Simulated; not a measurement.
A nudged elastic band was laid between two geometries of CH6GaN + H2S (12 atoms, charge 0, multiplicity 1).

These are results of an electronic-structure code, RKS r2SCANh-D4/def2-SVP, not measurements.

- movable images: 5
- climbing image: yes
- spring: 5.0 eV/Å²
- optimiser: quadratic models (default)
- start path: through a guess of the saddle point
- force threshold: 0.05 eV/Å
- iteration limit: 60
- end points: relaxed

First end point:

```xyz
12
Properties=species:S:1:pos:R:3
Ga -0.387 0.527 0.285
H -1.666 1.146 -0.379
C 1.467 1.036 -0.119
N -0.697 -0.407 1.823
H -1.637 -1.936 -1.383
S -0.348 -1.624 -1.621
H 1.634 1.161 -1.198
H 2.176 0.282 0.252
H 1.715 1.993 0.365
H -1.613 -0.560 2.224
H 0.030 -0.770 2.425
H -0.672 -0.848 -2.675
```

Last end point:

```xyz
12
Properties=species:S:1:pos:R:3
Ga 0.171 -0.521 0.344
H -2.166 1.330 -1.595
C 1.368 0.923 -0.192
N -0.474 -0.718 2.019
H -1.982 0.594 -1.593
S -0.518 -2.101 -1.053
H 0.981 1.430 -1.088
H 2.363 0.524 -0.436
H 1.481 1.667 0.609
H -1.093 -1.464 2.307
H -0.274 -0.085 2.782
H 0.143 -1.579 -2.106
```

(1) Which bonds break or form, and what moves?

(2) Give the energies along the band, and the barrier.

(3) What is the geometry of the highest image?

(4) What are the harmonic wavenumbers there?

## Answers

(1) Bonds broken: Ga1–H2, H5–S6. Bonds formed: Ga1–S6, H2–H5. CH6GaN + H2S becomes CH6GaNS + H2.

(2) The run converged. The highest image is number 3 of 0 to 6, 0.73 eV above the first end and 1.27 eV above the last; the last end lies 0.54 eV below the first. A vibrational analysis at the climbing image gives one clearly imaginary mode, 921i cm⁻¹: a first-order saddle point. The orbitals stay closed-shell, which can raise the energy where a bond breaks towards radicals; this wasn't checked here.

```json
{"image": "0", "path coordinate (Å)": "0.00", "energy (eV)": "0.00", "Ga1–H2 (Å)": "1.57", "H5–S6 (Å)": "1.35", "Ga1–S6 (Å)": "2.87"}
{"image": "1", "path coordinate (Å)": "0.92", "energy (eV)": "0.01", "Ga1–H2 (Å)": "1.57", "H5–S6 (Å)": "1.35", "Ga1–S6 (Å)": "2.89"}
{"image": "2", "path coordinate (Å)": "1.85", "energy (eV)": "0.12", "Ga1–H2 (Å)": "1.58", "H5–S6 (Å)": "1.35", "Ga1–S6 (Å)": "2.89"}
{"image": "3", "path coordinate (Å)": "2.78", "energy (eV)": "0.73", "Ga1–H2 (Å)": "1.74", "H5–S6 (Å)": "1.68", "Ga1–S6 (Å)": "2.52"}
{"image": "4", "path coordinate (Å)": "3.82", "energy (eV)": "-0.27", "Ga1–H2 (Å)": "2.39", "H5–S6 (Å)": "2.55", "Ga1–S6 (Å)": "2.25"}
{"image": "5", "path coordinate (Å)": "4.87", "energy (eV)": "-0.52", "Ga1–H2 (Å)": "3.01", "H5–S6 (Å)": "3.02", "Ga1–S6 (Å)": "2.22"}
{"image": "6", "path coordinate (Å)": "5.92", "energy (eV)": "-0.54", "Ga1–H2 (Å)": "3.56", "H5–S6 (Å)": "3.11", "Ga1–S6 (Å)": "2.22"}
```

(3) 
```xyz
12
Properties=species:S:1:pos:R:3
Ga -0.216 0.059 0.265
H -1.638 0.604 -0.577
C 1.395 1.015 -0.273
N -0.779 -0.377 1.947
H -1.485 -0.332 -1.068
S -0.678 -1.767 -1.411
H 1.341 1.306 -1.330
H 2.281 0.378 -0.138
H 1.526 1.924 0.331
H -1.687 -0.813 2.066
H -0.113 -0.843 2.555
H 0.052 -1.156 -2.367
```

(4) 921i, 77, 112, 137, 164, 176, 262, 308, 416, 509, 577, 582, 706, 736, 745, 797, 1003, 1223, 1237, 1438, 1440, 1446, 1546, 1650, 2720, 3065, 3174, 3183, 3591, 3692 cm⁻¹.

Run time: 5 min on 4 threads of Arm Neoverse N1, with other jobs on the host, peak memory 0.35 GiB.
